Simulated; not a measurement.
Species: Tc XI. Configuration: [Ar] 3d10 4s2 4p(1/2: 1, 3/2: 2) (the NIST ground configuration). Method: Dirac Kohn-Sham, BLYP, spin-unpolarised, spherical densities, finite nucleus; Fermi nuclear charge, rms radius 4.4112 fm; computed with a radial shooting solver on a logarithmic mesh with Libxc functionals.

Normalised radial functions P(r) = r R(r) (large component), r in bohr:

```
   r/bohr * 3d5/2, o 4s1/2, + 4p1/2 (the largest magnitude, 1.61, reaches the edge; | marks zero, & curves that meet)
 0.003205                             & o
 0.004668                             &  o
 0.006853                             &  o
 0.009981                             *+  o
  0.01454                             *+  o
  0.02134                             * + o
  0.03108                             |* o+
  0.04527                             o *   +
  0.06593                        o    |   *  +
   0.0968                      o      |     + *
    0.141                        o    |+             *
   0.2053                       +     |   o                  *
   0.3015                  +          |          o               *
   0.4391                         +   |    o                 *
   0.6395                 o           |          +  *
   0.9314         o                   |    *             +
    1.367                 o           |*           +
    1.991                          o  *  +
      2.9                             &
```

3d5/2: eigenvalue -431.14 eV, 0 radial nodes, <r> = 0.396 bohr, 90 % of the charge inside 0.630 bohr. 4s1/2: eigenvalue -236.18 eV, 3 radial nodes at r = 0.0433, 0.174, 0.491 bohr, <r> = 0.970 bohr, 90 % of the charge inside 1.39 bohr. 4p1/2: eigenvalue -207.21 eV, 2 radial nodes at r = 0.152, 0.490 bohr, <r> = 1.02 bohr, 90 % of the charge inside 1.46 bohr.

The run behind this needed 0.07 s on one thread (processor not recorded).
